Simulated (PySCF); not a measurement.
# Computed vibrations of [Gd(CO3)]+

[Gd(CO3)]+ (singlet in the valence; each metal's 4f electrons, 7 of them, lie in its core potential, out of spins and levels). PySCF 2.14.0, RKS BP86, Gd lcecp-1-SVP with ECP53, O def2-SVP, C def2-SVP; non-relativistic Hamiltonian with scalar-relativistic core potentials where named; density fitting; no spin-orbit coupling. Central differences of gradients.

```xyz
5

Gd    0.0000    0.0000   -0.6674
O     1.1192    0.0000    1.0447
O    -1.1192    0.0000    1.0447
C     0.0000    0.0000    1.8936
O     0.0000    0.0000    3.0800
```

Run from Python with OMP_NUM_THREADS=2. Where DIIS fails, smearing, a level shift and second-order steps follow.
It took 41 s on 2 threads of Intel(R) Xeon(R) 6975P-C (Granite Rapids), with other jobs on the host.

Problem. What are the harmonic wavenumbers and infrared intensities?

Solution. Modes are labelled in C2v; negative numbers are unstable modes, those under 60 cm⁻¹ near the noise; a finer grid moves soft modes by up to 10 cm⁻¹.
```csv
cm⁻¹,km/mol,symmetry
120,6.2,b1
326,0.0,b2
379,21.3,a1
562,15.4,b2
740,22.6,b1
769,81.8,a1
857,103.4,a1
906,172.8,b2
1909,449.8,a1
```

Problem. Is this a minimum?

Solution. Yes. Ideal gas at 298.15 K and 1 bar: S = 327.5 J/(mol K), Cp = 69.7 J/(mol K), H − H(0 K) = 14.9 kJ/mol (rigid rotor, harmonic modes, spin degeneracy alone, that of the 4f electrons in the core included).

An lcecp potential fixes the number of 4f electrons, so in runs with it no electron can move into or out of that shell.
